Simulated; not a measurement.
Start from `[F][GeH]1[CH2]C[CH2]1` and change one atom or group to get `C1[CH2][GeH2][CH2]1`.

PBE0-D4/def2-TZVP geometries, multiplicity 1.

Scalar relativity is left out up to krypton.

```tsv
property	`[F][GeH]1[CH2]C[CH2]1`
LUMO energy (PBE/def2-TZVPP) / eV	-0.40
LUMO energy (ωB97M-V/def2-TZVPP) / eV	2.23
LUMO energy (B3LYP/def2-TZVPP) / eV	0.23
LUMO energy (PBE0/def2-TZVPP) / eV	0.51
HOMO energy (ωB97M-V/def2-TZVPP) / eV	-10.24
size of the dipole moment (PBE/def2-TZVPP) / D	2.32
```

(1) What does the change do to each property? (Best estimate.)

## Answers

(1) The calculation gave: 
```json
{"property": "LUMO energy (PBE/def2-TZVPP) / eV", "`C1[CH2][GeH2][CH2]1`": "-0.28", "shift": "0.12"}
{"property": "LUMO energy (ωB97M-V/def2-TZVPP) / eV", "`C1[CH2][GeH2][CH2]1`": "2.19", "shift": "-0.04"}
{"property": "LUMO energy (B3LYP/def2-TZVPP) / eV", "`C1[CH2][GeH2][CH2]1`": "0.28", "shift": "0.05"}
{"property": "LUMO energy (PBE0/def2-TZVPP) / eV", "`C1[CH2][GeH2][CH2]1`": "0.54", "shift": "0.03"}
{"property": "HOMO energy (ωB97M-V/def2-TZVPP) / eV", "`C1[CH2][GeH2][CH2]1`": "-9.95", "shift": "0.29"}
{"property": "size of the dipole moment (PBE/def2-TZVPP) / D", "`C1[CH2][GeH2][CH2]1`": "0.48", "shift": "-1.84"}
```

Dipoles are sizes alone; their direction can turn.

B3LYP here is the variant with VWN-RPA as its local correlation; programs differ in this.

Positive LUMOs are unbound, so they and the gaps depend on the basis.

Wall times of runs on species here (12 atoms): PBE0-D4/def2-TZVPP single point (2 runs), 3.6 to 4 s each; wB97M-V/def2-TZVPP single point (2 runs), 13 to 15 s each; PBE0-D4/def2-TZVP relaxation (2 runs), 29 to 65 s each. They ran on 4 threads of Arm Neoverse V1. The hosts were shared, so the times are rough. The program was a development build.
